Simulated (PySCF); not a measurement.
H2BrGaO2 (SMILES [OH][Ga]([OH])[Br]), singlet, geometry from GFN2-xTB (such geometries of metal compounds can be far from the true shape).

Here is a job for PySCF.
```python
from pyscf import gto, scf, solvent

mol = gto.M(
    atom='''
Ga    0.53465621    0.51752246    0.01453061
Br   -1.09180885   -1.04459132   -0.03677766
O     0.32706076    1.94751373   -0.93867462
H     1.00608678    2.62230577   -0.93040308
O     1.97712876    0.33950030    0.96837451
H     2.19936455   -0.40091795    1.52957304
''',
    basis='6-31g',
    verbose=3,
)

mf = scf.RHF(mol)
mf = mf.PCM()
mf.with_solvent.method = 'C-PCM'
mf.with_solvent.eps = 2.3741
mf.kernel()
```

What number of basis functions does HF/6-31G, C-PCM(toluene) run with PySCF give?

76

Give the HOMO-LUMO gap at the level HF/6-31G, C-PCM(toluene).

13.59 eV

Give the nuclear repulsion energy at the level HF/6-31G, C-PCM(toluene).

536.9398 Eh

What is the computed HOMO energy (HF/6-31G, C-PCM(toluene))?

-11.72 eV

Predict the Mulliken (on the basis functions themselves) charges in atom order from HF/6-31G, C-PCM(toluene).

Ga1 1.36, Br2 -0.32, O3 -0.98, H4 0.46, O5 -0.99, H6 0.46

Roughly what does it cost on one core?

about 13 core-seconds (a rough figure).
